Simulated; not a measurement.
Computed with an electronic-structure code on PBE0-D4/def2-TZVP structures; ΔE is electronic, products minus reactants. CBS: MP2 limit from def2 TZ/QZ plus the TZ coupled-cluster correction, frozen cores. DFT in def2-TZVPP. B3LYP here is the variant with VWN-RPA as its local correlation; programs differ in this.

Reaction (isomerisation): `BC([SiH3])C#C` → `B[SiH]1CC1=C`

Problem. Is it downhill or uphill in electronic energy at CCSD(T)/CBS, and by how much? (Estimate.)

Solution. The calculation gave: Uphill: ΔE = +49.7 kJ/mol.

Problem. What do these levels give: PBE-D4, PBE0-D4, ωB97X-V, ωB97M-V, B2PLYP, PBE, B3LYP, SCS-MP2/def2-TZVPP, HF/def2-QZVPP, MP2/def2-QZVPP, SCS-MP2/def2-QZVPP, MP2/CBS(def2)? (Estimate.)

Solution. The calculation gave: PBE-D4 10.1, PBE0-D4 20.7, ωB97X-V 41.2, ωB97M-V 47.3, B2PLYP 49.9, PBE 9.2, B3LYP 39.7, SCS-MP2/def2-TZVPP 66.1, HF/def2-QZVPP 83.2, MP2/def2-QZVPP 61.2, SCS-MP2/def2-QZVPP 66.4, MP2/CBS(def2) 61.0 kJ/mol.

Largest T1 diagnostic among the species: 0.016.

From PBE to PBE0 (25 % exact exchange), in def2-TZVPP and without D4, ΔE moves by +10.7 kJ/mol. In def2-TZVPP, CCSD(T) changes the Hartree–Fock value by −33.0 kJ/mol (the triples alone add −5.4 kJ/mol) and MP2 changes it by −21.7 kJ/mol.

Wall times of runs on species here (12 atoms): PBE-D4/def2-TZVPP single point (2 runs), 1 to 2.4 s each; wB97X-V/def2-TZVPP single point (2 runs), 2.5 to 6.5 s each; MP2/def2-QZVPP single point (2 runs), 7.5 to 19 s each; CCSD(T)/def2-TZVPP single point (2 runs), 35 s to 1.7 min each. They ran on 4 threads of AMD EPYC 9R45 or Arm Neoverse V2. The hosts were shared, and the program was a development build.
